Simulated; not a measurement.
Consider the substitution at a C–C bond: `C=COCCCC` + `C[SiH](N)S` → `CN[SiH](C)S` + `C=COCCC`.

Calculated with an electronic-structure code (gas phase, PBE0-D4/def2-TZVP geometries, no zero-point term in ΔE). CBS: MP2 limit from def2 TZ/QZ plus the TZ coupled-cluster correction, frozen cores. Functionals use def2-TZVPP. B3LYP here is the variant with VWN-RPA as its local correlation; programs differ in this. One conformer a species, not always the lowest.

```csv
level,ΔE (eV)
B3LYP-D4,0.37
ωB97X-V,0.39
B2PLYP,0.39
PBE,0.36
r2SCAN,0.40
MP2/def2-TZVPP,0.44
CCSD(T)/def2-TZVPP,0.41
HF/CBS(def2),0.36
```

(1) What does CCSD(T)/CBS give? (An estimate is asked.)

Largest T1 diagnostic among the species: 0.011.

Answers

(1) The program gave: +0.43 eV. The listed levels differ from it by -0.06, -0.04, -0.04, -0.07, -0.03, 0.01, -0.02, -0.07 eV.

In def2-TZVPP, CCSD(T) changes the Hartree–Fock value by +0.06 eV (the triples alone add +0.00 eV) and MP2 changes it by +0.08 eV.

CCSD(T)/CBS has its own doubt, a few kJ/mol and more with outer-core shells, so smaller differences from it don't rank the levels.

Wall time of a run on species here: PBE0-D4/def2-TZVP vibrational analysis, 4.4 min. It ran on 4 threads of Arm Neoverse V1. Shared host; development build.
